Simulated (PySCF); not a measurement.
SSi, SMILES [Si]=S (connectivity only; charge and spin as stated), neutral, multiplicity 1. Atoms are numbered in the order given.

```xyz
2

Si     0.0000     0.0000    -1.0408
S      0.0000     0.0000     0.9107
```

Coordinates come from a PBE-D3(BJ)/def2-TZVPD optimisation.

Method: CAM-B3LYP/def2-TZVPD run with PySCF.

Mulliken values depend strongly on the basis, most of all with diffuse functions as here. Atomic charges (e):

```tsv
atom	IAO	meta-Löwdin	Mulliken
Si1	0.35	0.32	0.20
S2	-0.35	-0.32	-0.20
```
